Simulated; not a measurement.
Rf, configuration [Rn] 5f14 6d2 7s2.

Calculated with a radial shooting solver on a logarithmic mesh with Libxc functionals: Dirac Kohn-Sham, exchange-only B88, spin-unpolarised, spherical densities, point nucleus; open shells fill j = l - 1/2 first.

Energy parts (eV):
total: -1055116.11
kinetic: 1416272.64
electron-nucleus: -2840162.91
Hartree: 385173.80
exchange: -16399.64

Orbitals (lengths in bohr, moments of r in powers of bohr; <r^-3> diverges for s and p1/2):
orbital	occ.	eigenvalue (eV)	<r^-3>
1s1/2	2	-157795.5	-
2s1/2	2	-30955.16	-
2p1/2	2	-29932.84	-
2p3/2	4	-22720.72	55710
3s1/2	2	-8104.129	-
3p1/2	2	-7645.720	-
3p3/2	4	-5931.013	14600
3d3/2	4	-5254.115	2631
3d5/2	6	-4936.676	1864
4s1/2	2	-2206.509	-
4p1/2	2	-1994.085	-
4p3/2	4	-1520.444	4120
4d3/2	4	-1198.984	715.3
4d5/2	6	-1117.333	490.4
4f5/2	6	-693.8035	129.6
4f7/2	8	-670.6038	119.0
5s1/2	2	-521.2569	-
5p1/2	2	-431.9781	-
5p3/2	4	-304.9174	1097
5d3/2	4	-177.7917	165.9
5d5/2	6	-159.3061	111.1
5f5/2	6	-17.1217	17.47
5f7/2	8	-14.1467	15.51
6s1/2	2	-75.4857	-
6p1/2	2	-47.9573	-
6p3/2	4	-27.6003	159.2
6d3/2	2	-1.6786	7.934
6d5/2	0	-0.8921	4.237
7s1/2	2	-5.0110	-
7p1/2	0	-1.3639	-
7p3/2	0	-0.5668	5.212

The highest occupied level is 6d3/2 at -1.679 eV. For comparison, the ionisation energy in NIST's Atomic Spectra Database is 6.02 eV (theoretical). In exact Kohn-Sham theory the highest level is minus the ionisation energy, but local and semilocal functionals leave it too shallow, through self-interaction and a potential that decays too fast; potentials with the right tail come closer.

Beside tabulated values, note that spin-unpolarised runs miss the spin-polarisation part of the exchange energy of open shells.

The calculation behind this took 0.24 s of wall time on one thread (processor not recorded).
